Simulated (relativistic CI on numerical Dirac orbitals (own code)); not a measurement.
**F⁺ to Ts⁺: a trend down a group**

These numbers are calculated, not measured: Dirac-Coulomb-Breit CI, separate exchange-only KLI orbitals for each configuration, QED by a radiative potential, unscaled Slater integrals (own radial code, finite nucleus).

Each species is treated in one configuration, given outside its closed core. Radial values are for the open shell of highest l, unscaled and averaged over j; ζ includes the Breit term. Labels give the leading LS character, summed over repeated terms.

```
Ion  Configuration  Its lowest level  LS weight (%)  ζ (cm⁻¹)    g_J  g√(J(J+1))  Next level  E (cm⁻¹)
 F⁺            2p⁴               ³P2            100     311.7  1.501        3.68         ³P1    336.12
Cl⁺            3p⁴               ³P2            100     689.5  1.500        3.68         ³P1    700.96
Br⁺            4p⁴               ³P2             98      2847  1.491        3.65         ³P1      3091
 I⁺            5p⁴               ³P2             93      5892  1.464        3.59         ³P1      6966
At⁺            6p⁴               ³P2             80     18170  1.399        3.43         ³P0     11132
Ts⁺            7p⁴               ³P2             71     51050  1.354        3.32         ¹S0     11536
```

With one configuration, terms of near-neutral atoms and ions can be 10 to 25 % off, and close levels can change places.

ζ grows 164-fold down the group, which carries the coupling from LS towards jj.

Cost: 6 timed runs behind this took 0.04 to 0.19 s of wall time each (median 0.08 s), on one thread (processor not recorded).
